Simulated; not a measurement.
Reactions of H$_{4}$OSSi (`O[SiH2]S`).

Computed with an electronic-structure code on PBE0-D4/def2-TZVP structures; ΔE is electronic, products minus reactants. CCSD(T)/CBS is the MP2 limit (def2-TZVPP, def2-QZVPP) plus CCSD(T) − MP2 in def2-TZVPP, frozen cores. This one scheme is used for every species. DFT in def2-TZVPP. For Ge outer-core shells are correlated without core-valence functions, which leaves a few kJ/mol of doubt a bond. Scalar relativity is left out up to krypton. One conformer a species, not always the lowest.

| reaction | CCSD(T)/CBS(def2) (eV) |
| --- | --- |
| `O[SiH2]S` + `OCS` → `OCS[SiH2]S` + H₂O | ? |
| `O[SiH2]S` + `C[SiH2]N` → `C[SiH2]N[SiH2]O` + H₂S | ? |
| `O[SiH2]S` + `[OH][GeH3]` → `O[SiH2][O][GeH3]` + H₂S | -0.63 |
| `O[SiH2]S` + `BCBS` → `BC[SiH2]S` + `OBS` | -0.18 |
| `O[SiH2]S` + `[OH][AlH2]` → `O[SiH2][O][AlH2]` + H₂S | -0.67 |
| `O[SiH2]S` + `F[Si@H]1O[C@@H]1Cl` → `O[SiH](F)S` + `ClC1O[SiH2]1` | -0.12 |
| `O[SiH2]S` + `OCO` → `OCO[SiH2]S` + H₂O | -0.01 |
| `O[SiH2]S` + H₂S → `S[SiH2]S` + H₂O | ? |
| `O[SiH2]S` + `[NH2][AlH2]` → `O[SiH2][NH][AlH2]` + H₂S | -0.04 |
| `O[SiH2]S` + `BO` → `BO[SiH2]S` + H₂O | 0.06 |

**Question.** Fill in the missing values. (Best estimate.)

**Answer.** The calculation gave: `O[SiH2]S` + `OCS` → `OCS[SiH2]S` + H₂O: +0.21 eV; `O[SiH2]S` + `C[SiH2]N` → `C[SiH2]N[SiH2]O` + H₂S: -0.12 eV; `O[SiH2]S` + H₂S → `S[SiH2]S` + H₂O: +0.40 eV.

Largest T1 diagnostic: 0.014, for `ClC1O[SiH2]1`.

Wall times of runs on species here (3 to 14 atoms): PBE0-D4/def2-TZVPP single point (24 runs), 0.2 to 9.6 s each on 2 to 4 threads, plus one NVIDIA H100 GPU for one of the runs; PBE0-D4/def2-TZVP vibrational analysis (20 runs), 0.8 s to 5.5 min each on 2 to 4 threads. They ran on various AMD EPYC, Arm Neoverse and Intel Xeon processors (where recorded). Some hosts and some GPUs were shared, and the program was a development build.
